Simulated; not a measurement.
Spin states of BH3(CO), started from a rough parent molecule geometry. Each multiplicity (1, 3) was relaxed separately from this start (or a copy with other small noise):

```xyz
6

B     -0.4786    -0.0165    -0.1184
H     -1.1023    -0.4498     0.8027
H     -0.8051     0.9986    -0.4522
H     -0.4913    -0.7525    -1.0890
O      1.9728     0.1568     0.5888
C      0.9045     0.0634     0.2682
```

Charge 0. Energies are electronic, without zero-point terms. Runs at multiplicity 5 are not shown (unconverged, doubtful or too high), so this orders the listed states alone. The multiplicity alone is fixed; the spatial state is the one that the search reached.

Results with r2SCAN/def2-TZVP (unrestricted):

```
state    ΔE (kcal/mol)  <S²>  point group                                                           bonding                                                                Hessian
-------  -------------  ----  -----------  ----------------------------------------------------------------  ---------------------------------------------------------------------
singlet            0.0  0.00          C3v                                           same bonds, tetrahedral                                                                minimum
triplet           63.0  2.02           Cs  complex of CHBO + H2 (closest contact H···O 3.0 Å), B=C=O.[H][H]  very flat minimum (lowest mode 16 cm⁻¹; its symmetry is not resolved)
```

- singlet: distances B1–H2 1.209 Å, B1–H3 1.209 Å, B1–H4 1.209 Å, B1–C6 1.505 Å; angles at B1 105, 105, 105, 114, 114, 114°.
- triplet: distances B1–H3 1.169 Å, B1–C6 1.402 Å; angles at B1 180°.

triplet: On the way the run lingered on a plateau 25.4 kcal/mol above its end.
triplet: Which piece holds the spin is not read from the run.
triplet: Distances between the pieces and their soft modes are only loosely converged.
